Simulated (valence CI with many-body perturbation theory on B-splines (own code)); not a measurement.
**Mc76+: key properties**

Calculated by configuration interaction combined with many-body perturbation theory (CI+MBPT): three valence electrons over a frozen Dirac-Fock core [Kr], radial functions for each j: 9 s, 9 p, 10 d, 8 f, 5 g, 3 h, 1 i, with the one-electron correlation potential Σ1, the two-electron term Σ2, the three-electron term Σ3, Breit, model QED; selected CI, second order for the rest (own B-spline code, finite nucleus).

The last digits are not significant, and no measured levels were compared; by estimate large intervals hold to a few tenths of a per cent, small ones and those within an open d or f shell to about a per cent. The list stops below the first excitations out of the core. Only levels of the ground parity were solved; by the run's estimate the other parity begins above the list, which can be wrong where configurations are misplaced. The start configuration was taken from a lighter ion of the sequence.

Levels are named by their leading jj configuration (3d3/2^4 stands for four electrons in 3d with j = 3/2), which in mixed levels can hold well under half, so a name can repeat and another be missing.

Rates and lifetimes use the calculated energies. Strong lines usually hold to 10 to 20 %, long lifetimes can be off by a factor of two.

Q: What is the ground level?

A: (4d3/2^3) J=3/2, composition 44 % 4d3 2D + 36 % 4d3 4F + 13 % 4d3 2P, g = 0.766.

Q: What is the ionisation energy?

A: 6136.9 eV.

Q: How well does LS coupling describe the low levels?

A: Among the lowest 7 levels the leading LS term, summed over configurations, holds 53 % on average. For single configurations the figures are 53 % in LS and 100 % in jj coupling. Terms mix most in the J = 3/2 level at 1452500 cm⁻¹, where the leading one holds 38 %.

Run time: the calculation behind this took 50 s of wall time on one thread of Arm Neoverse V1. The host was shared with other jobs.
